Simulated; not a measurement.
`[F][In]([Cl])[SeH]` + tert-butanol → `CC(C)(C)[O][In]([F])[Cl]` + H₂Se  (ligand exchange at the In–Se bond)

Gas-phase electronic energies from the program, PBE0-D4/def2-TZVP geometries. CBS: MP2 limit from def2 TZ/QZ plus the TZ coupled-cluster correction, frozen cores. DFT in def2-TZVPP. B3LYP here is the variant with VWN-RPA as its local correlation; programs differ in this. def2 core potentials past Kr. For In, Se outer-core shells are correlated without core-valence functions, which leaves a few kJ/mol of doubt a bond. Scalar relativity is left out up to krypton. One conformer a species, not always the lowest.

`[F][In]([Cl])[SeH]`:

Z-matrix (Å, degrees):
```
In
F 1 1.938
Se 1 2.466 2 118.8
Cl 1 2.300 2 114.2 3 -180.0
H 3 1.471 1 89.7 2 -0.0
```

`CC(C)(C)O`:

Z-matrix (Å, degrees):
```
C
C 1 1.523
H 1 1.093 2 111.3
H 1 1.092 2 110.2 3 120.5
H 1 1.095 2 110.7 3 -119.7
C 2 1.517 1 110.8 3 -61.9
C 2 1.523 1 110.7 3 61.4
O 2 1.426 1 109.7 3 -177.5
H 6 1.092 2 110.2 1 -178.1
H 6 1.092 2 110.2 1 -58.7
H 6 1.092 2 110.8 1 61.6
H 7 1.093 2 111.3 1 -61.3
H 7 1.092 2 110.2 1 178.2
H 7 1.095 2 110.7 1 58.4
H 8 0.961 2 108.1 1 -60.8
```

`CC(C)(C)[O][In]([F])[Cl]`:

Z-matrix (Å, degrees):
```
C
C 1 1.522
H 1 1.092 2 111.4
H 1 1.092 2 110.2 3 -120.3
H 1 1.096 2 110.9 3 119.2
C 2 1.522 1 110.7 3 -62.3
C 2 1.522 1 110.5 3 60.5
O 2 1.427 1 110.0 3 176.0
H 6 1.096 2 110.9 1 -57.1
H 6 1.092 2 110.2 1 -177.6
H 6 1.092 2 111.4 1 62.2
H 7 1.091 2 110.1 1 178.3
H 7 1.091 2 110.1 1 58.9
H 7 1.092 2 110.8 1 -61.4
In 8 1.956 2 122.6 1 60.9
F 15 1.932 8 115.0 2 179.8
Cl 15 2.303 8 130.1 2 -0.2
```

H₂Se:

```xyz
3

Se   -0.548   -0.325   -0.251
H     0.859   -0.689   -0.051
H    -0.312    1.013    0.301
```

```
             level  ΔE (kcal/mol)
           ωB97X-V           20.8
            revPBE           23.6
              PBE0           24.8
             B3LYP           23.7
     HF/def2-QZVPP           25.9
SCS-MP2/def2-QZVPP           20.2
      HF/CBS(def2)           25.9
    CCSD/CBS(def2)           21.2
```

(1) What does CCSD(T)/CBS give? (Best estimate.)

Largest T1 diagnostic among the species: 0.015.

Answers

(1) The calculation gave: +20.0 kcal/mol. The listed levels differ from it by 0.8, 3.6, 4.8, 3.7, 5.9, 0.2, 5.9, 1.2 kcal/mol.

From BLYP to BHLYP (50 % exact exchange), in def2-TZVPP and without D4, ΔE moves by +2.8 kcal/mol. At CCSD(T), def2-SVP lies −2.1 kcal/mol from the extrapolated value and def2-TZVPP −0.3 kcal/mol.

CCSD(T)/CBS has its own doubt, a few kJ/mol and more with outer-core shells, so smaller differences from it don't rank the levels.

Wall-clock times of runs on species here (3 to 17 atoms): PBE0-D4/def2-TZVPP single point (4 runs), 0.56 to 6 s each on 2 to 4 threads, plus one NVIDIA H100 GPU for one of the runs; CCSD(T)/def2-SVP single point (4 runs), 0.51 to 12 s each on 2 to 4 threads, plus one NVIDIA H100 GPU for one of the runs; CCSD(T)/def2-QZVPP single point, 7.5 s on 2 threads; MP2/def2-QZVPP single point (3 runs), 6.5 to 50 s each on 2 to 4 threads, plus one NVIDIA H100 GPU for one of the runs; PBE0-D4/def2-TZVP vibrational analysis (2 runs), 4.5 to 61 s each on 2 to 4 threads; CCSD(T)/def2-TZVPP single point (4 runs), 1.4 s to 17 min each on 2 to 4 threads, plus one NVIDIA H100 GPU for one of the runs. They ran on AMD EPYC 7R13 or Arm Neoverse V1 (where recorded). Some hosts and some GPUs were shared, and the program was a development build.
